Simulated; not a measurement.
An input meant for trans-NiH2(AsH3)2 (NiAs₂H₈) (charge 0, singlet).

```yaml
crystal:
  periodic: [false, false, false]
  atoms:
    - {symbol: Ni, position_ang: [0.020947, 0.000273, -0.025887]}
    - {symbol: H, position_ang: [1.443063, -0.139482, 0.468646]}
    - {symbol: As, position_ang: [0.025887, 2.195275, 0.022902]}
    - {symbol: H, position_ang: [-0.994598, 2.871684, 0.912531]}
    - {symbol: H, position_ang: [-0.332576, 2.932740, -1.249024]}
    - {symbol: H, position_ang: [1.204129, 3.071646, 0.408684]}
    - {symbol: H, position_ang: [-1.406560, 0.141021, -0.506369]}
    - {symbol: As, position_ang: [-0.016649, -2.195000, -0.041325]}
    - {symbol: H, position_ang: [-1.142933, -3.051705, -0.590566]}
    - {symbol: H, position_ang: [0.083052, -2.878823, 1.305327]}
    - {symbol: H, position_ang: [1.116249, -2.947629, -0.704918]}
basis:
  gaussian: {orbitals: 6-31G, nuclear_model: gaussian}
magnetization: {spin_polarized: true, initial_magnetization: 4}
hamiltonian: {xc: {name: wPBEh}}
scf: {omitted_lower_state_checks: [starts]}
```

```sh
$ dft run in.yaml --threads 4 --pin off --events-out ev --progress --plain --max-ram 3916MiB
```

It prints (some lines left out):

```
Functional definition: wPBEh
1030 factors; integrals over basis functions are off by at most 3.5e-4 eV
128 factors; integrals over basis functions are off by at most 8.2e-7 eV
mean field evaluation 1: about -162796.9228 eV, gradient 2.6e1 eV
mean field evaluation 2: about -162653.3828 eV, gradient 2.3e2 eV
mean field evaluation 4: about -162798.8311 eV, gradient 1.7e1 eV
mean field evaluation 8: about -162799.7490 eV, gradient 6.1e-1 eV
mean field evaluation 16: about -162799.1280 eV, gradient 1.7e1 eV
mean field evaluation 32: about -162800.0710 eV, gradient 8.9e-6 eV
mean field -162800.07101812 eV, -5982.7922600645 hartree, gradient 3.4e-6 eV, S^2 6.005282; 0 other end points of the search recorded, 0 dependent functions left out
reference -162800.07107881 eV, -5982.7922622949 hartree; 53, 49 occupied and 50, 54 virtual orbitals, 1030 factors
Total energy: -162800.07107881 eV, -5982.7922622949 hartree
Checks for a lower state left out: starts
```

In this input the spin is set far too high (4 unpaired electrons typed, 0 in the singlet as meant). Self-consistency was reached. The result belongs to that input, not to the species as meant.

The 6-31G sets use Cartesian d functions.

Time and hardware: the run behind this (11 atoms in its input) needed 16 s (wall time) on 4 threads of Arm Neoverse V1. The host was shared with other jobs. The program was a development build.
